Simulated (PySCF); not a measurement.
## Working with the constants of SiAt⁻

UHF-CCSD(T) constants of SiAt⁻, ³Σ⁻ (triplet), unpaired electrons π ↑↑ (basis Si def2-SVPD, At def2-SVPD with ECP60; scalar-relativistic core potentials; PySCF 2.14; masses 27.9769 and 209.9871 u):

```
ωe              : 191.8 cm⁻¹
ωexe            : 1.11 cm⁻¹
Be              : 0.082893 cm⁻¹
αe              : 0.000601 cm⁻¹
D (centrifugal) : 6.19e-08 cm⁻¹
```

**Question.** Give the vibrational terms G(v) and spacings up to v = 6.

**Answer.** G(v) = ωe(v+½) − ωexe(v+½)².

```csv
v,G(v) (cm⁻¹),G(v) − G(v−1),Bv (cm⁻¹)
0,95.6,,0.08259
1,285.2,189.6,0.08199
2,472.6,187.4,0.08139
3,657.7,185.1,0.08079
4,840.6,182.9,0.08019
5,1021.3,180.7,0.07959
6,1199.8,178.5,0.07899
```

Correlated steps freeze 9 core orbitals. Spin–orbit coupling is left out, which matters for elements this heavy, above all for dissociation energies. The state is the lowest determinant that a PBE0 search found; another state may lie lower at other levels.
